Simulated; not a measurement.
A set of 12 reactions (ligand exchange), with CCSD(T)/CBS values in kJ/mol:

```tsv
reaction	ΔE
`CN([SiH2]O)[SiH2]F` + `[SiH3]S` → `O[SiH2]S[SiH3]` + `CN[SiH2]F`	-2.9
`[OH][Mg][O][SiH3]` + `CB(N)O` → `CB(N)O[SiH3]` + `[OH][Mg][OH]`	34.0
`F[SiH2][AlH][GeH3]` + `CN[SiH](O)O` → `CN([SiH2]F)[SiH](O)O` + `[AlH2][GeH3]`	-80.1
`C=[CH][GeH2][OH]` + H–F → `[OH][GeH2][F]` + `C=C`	-77.2
`C[N](C)[Mg][F]` + NH₃ → `[NH2][Mg][F]` + `CNC`	-11.2
`[CH3][Zn][NH2]` + `[SiH3]N[SiH3]` → `[CH3][Zn][N]([SiH3])[SiH3]` + NH₃	-36.1
`[F][GeH]([Cl])[N]([SiH3])[SiH3]` + H₂S → `[F][GeH]([SH])[Cl]` + `[SiH3]N[SiH3]`	-10.1
`CC(C)BS` + `O[SiH2]F` → `F[SiH2]OBS` + `CCC`	-116.4
`[F][GeH]([F])[GeH3]` + `O[SiH](F)S` → `O[SiH](F)[S][GeH3]` + `[F][GeH2][F]`	-20.7
`CO[SiH2]F` + `[SiH3]S` → `CO[SiH2]S[SiH3]` + H–F	74.9
`[NH2][Al]([SiH3])[SiH2]O` + `BN` → `BN[SiH2]O` + `[NH2][AlH][SiH3]`	-68.0
`N/C=C/[CH2][AlH2]` + `N[SiH2][SiH3]` → `[AlH2][NH][SiH2][SiH3]` + `C/C=C/N`	-99.0
```

Program: an electronic-structure code. Geometries: PBE0-D4/def2-TZVP. ΔE: electronic, gas phase. CCSD(T)/CBS is the MP2 limit (def2-TZVPP, def2-QZVPP) plus CCSD(T) − MP2 in def2-TZVPP, frozen cores. This one scheme is used for every species. Double bonds are as drawn, so ΔE can hold a change between cis and trans. DFT in def2-TZVPP. B3LYP here is the variant with VWN-RPA as its local correlation; programs differ in this. For Ge, Mg outer-core shells are correlated without core-valence functions, which leaves a few kJ/mol of doubt a bond. Scalar relativity is left out up to krypton. One conformer a species, not always the lowest.

Question: Give the mean, mean absolute and largest difference (level minus CCSD(T)/CBS, kJ/mol) for: PBE-D4, r2SCAN-D4, B3LYP-D4, PBE, r2SCAN, PBE0, B3LYP, HF/def2-TZVPP, MP2/def2-TZVPP, CCSD/def2-TZVPP, HF/def2-QZVPP, MP2/def2-QZVPP, SCS-MP2/def2-QZVPP, HF/CBS(def2). (Estimate.)

Answer: the program gave:
| level | mean | mean absolute | largest |
| --- | --- | --- | --- |
| PBE-D4 | 3.2 | 10.1 | 25.0 |
| r2SCAN-D4 | -0.1 | 5.7 | 14.5 |
| B3LYP-D4 | -1.5 | 4.9 | -11.4 |
| PBE | 4.2 | 11.5 | 26.0 |
| r2SCAN | 0.1 | 6.8 | 14.3 |
| PBE0 | 2.2 | 8.9 | 19.0 |
| B3LYP | 0.1 | 10.8 | 22.6 |
| HF/def2-TZVPP | -6.5 | 14.4 | 36.0 |
| MP2/def2-TZVPP | -1.9 | 3.5 | -11.8 |
| CCSD/def2-TZVPP | -0.1 | 3.3 | 10.5 |
| HF/def2-QZVPP | -6.6 | 15.1 | 38.3 |
| MP2/def2-QZVPP | -2.1 | 3.3 | -10.5 |
| SCS-MP2/def2-QZVPP | -2.6 | 4.2 | -9.5 |
| HF/CBS(def2) | -6.6 | 15.2 | 38.6 |

The largest T1 diagnostic in the set is 0.014, for `[CH3][Zn][NH2]` (customary mark 0.02).

CCSD(T)/CBS is a level of theory with its own doubt, and the functionals carry their triple-zeta basis error, so these figures describe this set and don't rank the functionals.

Wall-clock times of runs on species here (2 to 15 atoms): PBE-D4/def2-TZVPP single point (44 runs), 0.2 to 21 s each on 2 to 4 threads, plus one NVIDIA H100 GPU for 4 of the runs; r2SCAN-D4/def2-TZVPP single point (44 runs), 0.45 to 21 s each on 2 to 4 threads, plus one NVIDIA H100 GPU for 4 of the runs; MP2/def2-QZVPP single point (32 runs), 5.5 to 39 s each on 2 to 4 threads, plus one NVIDIA H100 GPU for 4 of the runs; PBE0-D4/def2-TZVP vibrational analysis (36 runs), 1.2 s to 5.3 min each on 2 to 4 threads, plus one NVIDIA H100 GPU for 4 of the runs. They ran on various AMD EPYC, Arm Neoverse and Intel Xeon processors (where recorded). Some hosts and some GPUs were shared, and the program was a development build.
